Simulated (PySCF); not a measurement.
The multiplicity was assumed; other spin states weren't computed. The geometry has Oh symmetry (within 0.05 Å) and had no frequency check at the DFT level, so a distortion to lower symmetry isn't ruled out.

B3LYP has the VWN-RPA correlation part, as in Gaussian. Delta-SCF ions had no search for a lower state. Excitations are Tamm–Dancoff values on a coarser integration grid. The basis has no diffuse functions, so Rydberg states are missing or too high.

# Al8O12 (charge 0, multiplicity 1)

These are B3LYP-D3(BJ)/def2-SVP // PBE0-D3(BJ)/def2-SVP in PySCF 2.14.0 values and carry that method's errors.

```yaml
HOMO: -7.57 eV
dipole_moment: 0.00 D
LUMO: -2.61 eV
HOMO–LUMO gap: 4.96 eV
S1 excitation (TDA): 4.08 eV
S1 oscillator strength: 0.000
T1 excitation (TDA): 3.97 eV
S1–T1 gap (TDA): 0.11 eV
vertical ionisation energy (Delta-SCF): 9.13 eV
total_energy: -2842.3616 Ha
cost: roughly 60 core-minutes
```

Bonded distances (Å): Al1–O16 1.706, Al1–O19 1.706, Al1–O20 1.706, Al2–O15 1.706, Al2–O18 1.706, Al2–O20 1.706, Al3–O14 1.706, Al3–O17 1.706, Al3–O19 1.706, Al4–O13 1.706, Al4–O17 1.706, Al4–O18 1.706, Al5–O11 1.706, Al5–O12 1.706, Al5–O16 1.706, Al6–O10 1.706, Al6–O12 1.706, Al6–O15 1.706, Al7–O9 1.706, Al7–O11 1.706, Al7–O14 1.706, Al8–O9 1.706, Al8–O10 1.706, Al8–O13 1.706. Bond angles (°): O16–Al1–O19 118.4, O16–Al1–O20 118.4, O19–Al1–O20 118.4, O15–Al2–O18 118.4, O15–Al2–O20 118.4, O18–Al2–O20 118.4, O14–Al3–O17 118.4, O14–Al3–O19 118.4, O17–Al3–O19 118.4, O13–Al4–O17 118.4, O13–Al4–O18 118.4, O17–Al4–O18 118.4, O11–Al5–O12 118.4, O11–Al5–O16 118.4, O12–Al5–O16 118.4, O10–Al6–O12 118.4, O10–Al6–O15 118.4, O12–Al6–O15 118.4, O9–Al7–O11 118.4, O9–Al7–O14 118.4, O11–Al7–O14 118.4, O9–Al8–O10 118.4, O9–Al8–O13 118.4, O10–Al8–O13 118.4, Al7–O9–Al8 124.3, Al6–O10–Al8 124.3, Al5–O11–Al7 124.3, Al5–O12–Al6 124.3, Al4–O13–Al8 124.3, Al3–O14–Al7 124.3, Al2–O15–Al6 124.2, Al1–O16–Al5 124.2, Al3–O17–Al4 124.3, Al2–O18–Al4 124.3, Al1–O19–Al3 124.3, Al1–O20–Al2 124.3.
